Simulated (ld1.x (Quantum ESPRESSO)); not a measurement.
# Pseudopotential generation for Am: PAW, PBEsol, fully relativistic.

ld1.x (Quantum ESPRESSO) 7.5 was run on this input:

```
&input
   title='Am', zed=95., rel=2, dft='PBESOL', iswitch=3,
   config='[Rn] 5f6 6d1 7s2 7p0', rel_dist='average',
   nld=5, rlderiv=3.70, eminld=-6.0, emaxld=5.0, deld=0.02
 /
 &inputp
   pseudotype=3, lpaw=.true., tm=.true., lloc=-1, rcloc=1.70,
   nlcc=.true., new_core_ps=.true., rcore=1.45,
   which_augfun='PSQ', rmatch_augfun=1.55,
   file_pseudopw='Am.UPF', file_wfcaegen='ae.wfc', file_wfcncgen='nc.wfc', file_beta='beta', file_chi='chi', file_wfcusgen='us.wfc'
 /
6
6S  1  0   2.00   0.00  1.75  2.10  0.0
7S  2  0   2.00   0.00  1.75  2.10  0.0
6P  2  1   6.00   0.00  2.20  2.85  0.0
7P  3  1   0.00   0.00  2.20  2.85  0.0
6D  3  2   1.00   0.00  2.50  3.40  0.0
6D  3  2   0.00   1.00  2.50  3.40  0.0
 &test
   configts(1)='6s2 6p6 6d1 7s2 7p0'
 /
```

Command:

```bash
ld1.x < Am.in > Am.out
```

Resulting log (shortened: banner, matrices, multipoles, cross overlaps and the repeated all-electron block are left out):

```
[... start of the log left out ...]
     Wfc 6P LC norm =  0.99980144 SC norm =  0.00019848 missing  0.00000008
     Speed at rcutus      0.278 a.u.,  v/c =  0.002026,  (v/c)^2 = -0.00000410

     Wfc 7P LC norm =  0.99997963 SC norm =  0.00002023 missing  0.00000014
     Speed at rcutus      0.339 a.u.,  v/c =  0.002473,  (v/c)^2 =  0.00000612

     Wfc 7P LC norm =  0.99998598 SC norm =  0.00001210 missing  0.00000192
     Speed at rcutus      0.197 a.u.,  v/c =  0.001438,  (v/c)^2 =  0.00000207

     Wfc 6D LC norm =  0.99993177 SC norm =  0.00006822 missing  0.00000002
     Speed at rcutus      0.354 a.u.,  v/c =  0.002581,  (v/c)^2 =  0.00000666

     Wfc 6D LC norm =  0.99994236 SC norm =  0.00005518 missing  0.00000246
     Speed at rcutus      0.376 a.u.,  v/c =  0.002742,  (v/c)^2 =  0.00000752
      Wfc-us  6S rcutus= 2.109  Estimated cut-off energy=    12.42 Ry
      Wfc-us  7S rcutus= 2.109  Estimated cut-off energy=    24.57 Ry
      Wfc-us  6P rcutus= 2.847  Estimated cut-off energy=    10.97 Ry
      Wfc-us  6P rcutus= 2.847  Estimated cut-off energy=    10.62 Ry
      Wfc-us  7P rcutus= 2.847  Estimated cut-off energy=    20.45 Ry
      Wfc-us  7P rcutus= 2.847  Estimated cut-off energy=    19.59 Ry
      Wfc-us  6D rcutus= 3.391  Estimated cut-off energy=    10.02 Ry
      Wfc-us  6D rcutus= 3.391  Estimated cut-off energy=     9.95 Ry
      Wfc-us  6D rcutus= 3.391  Estimated cut-off energy=    18.25 Ry
      Wfc-us  6D rcutus= 3.391  Estimated cut-off energy=    17.85 Ry

     Required augmentation: PSQ   radius:    1.550000

     Q pseudized with Bessel functions
     Expected ecutrho=     149.6611 due to l1=  2   l2=  2

 %%%%%%%%%%%%%%%%%%%%%%%%%%%%%%%%%%%%%%%%%%%%%%%%%%%%%%%%%%%%%%%%%%%%%%%%%%%%%%
     Error in routine new_paw_hamiltonian (1):
     negative rho
 %%%%%%%%%%%%%%%%%%%%%%%%%%%%%%%%%%%%%%%%%%%%%%%%%%%%%%%%%%%%%%%%%%%%%%%%%%%%%%

     stopping ...
```

The run stopped because the spherical valence density built from the smooth waves and the augmentation charge turned negative at some radius.

The run took about 0.39 s on one core of a shared server CPU.
